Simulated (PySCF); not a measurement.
# Working with the constants of InAt⁺

UHF-CCSD(T) constants of InAt⁺, ²Π (doublet), unpaired electrons π ↑ (basis In def2-SVP with ECP28, At def2-SVP with ECP60; scalar-relativistic core potentials; PySCF 2.14; masses 114.9039 and 209.9871 u):

```
ωe   : 66.7 cm⁻¹
ωexe : 0.369 cm⁻¹
Be   : 0.018866 cm⁻¹
αe   : 0.000108 cm⁻¹
```

Question: What force constant and bond length do these constants imply?

Answer: Reduced mass μred = 74.266 u; k = 5.8918×10⁻⁷·μred·ωe² (u, cm⁻¹, mdyn/Å) = 0.195 mdyn/Å; Re = √(16.8576/(μred·Be)) (u, cm⁻¹, Å) = 3.469 Å.

Question: Estimate the centrifugal constant D from the Kratzer relation and find the Dunham coefficient a1.

Answer: D = 4Be³/ωe² = 6.04e-09 cm⁻¹; a1 = −1 − αeωe/(6Be²) = -4.37.

Correlated steps freeze 8 core orbitals. These are scalar-relativistic numbers at best; spin–orbit coupling would shift them, the dissociation energy most. The state was picked by a PBE0 search and need not be the measured ground state.
